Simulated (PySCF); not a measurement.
Bonds (- single, = double, # triple, : aromatic): Si1-O2, O2-Si3, Si3-O4, O4-Si5, Si3-C6, C6-C7, C7-C8, C8-C6. Si1 carries H9, H10, H11; Si3 carries H12; Si5 carries H13, H14, H15; C6 carries H16; C7 carries H17, H18; C8 carries H19, H20. H17, H20 are cis to Si3 on the ring; H18, H19 are trans to Si3 on the ring.

Geometry: PBE0-D3(BJ)/def2-SVP; GIAO absolute shieldings from PySCF 2.14, gas phase, non-relativistic, averaged over equivalent atoms.

At PBE0/pcSseg-1 (217 basis functions, 100 s wall time on 1 thread of an Arm Neoverse N1, shared host):
| atoms | σ (ppm) |
| --- | --- |
| Si3 | 379.0 |
| Si1/Si5 | 392.1 |
| O2/O4 | 295.6 |
| C7/C8 | 182.2 |
| C6 | 186.1 |
| H9/H10/H11/H13/H14/H15 | 26.16 |
| H12 | 26.36 |
| H18/H19 | 30.67 |
| H17/H20 | 30.87 |
| H16 | 31.69 |

Predict the values at CAM-B3LYP/pcSseg-1 on the same geometry.

## Answers


| atoms | σ at CAM-B3LYP/pcSseg-1 | change |
| --- | --- | --- |
| Si3 | 372.4 | -6.6 |
| Si1/Si5 | 387.6 | -4.5 |
| O2/O4 | 296.6 | +1.0 |
| C7/C8 | 181.1 | -1.1 |
| C6 | 184.4 | -1.7 |
| H9/H10/H11/H13/H14/H15 | 26.34 | +0.18 |
| H12 | 26.57 | +0.21 |
| H18/H19 | 30.73 | +0.06 |
| H17/H20 | 30.95 | +0.08 |
| H16 | 31.79 | +0.10 |

The largest change is at Si3 (silicon bonded to C, 2 O, H). Cost: 217 basis functions, 100 s wall time on 1 thread of an Arm Neoverse N1, shared host.
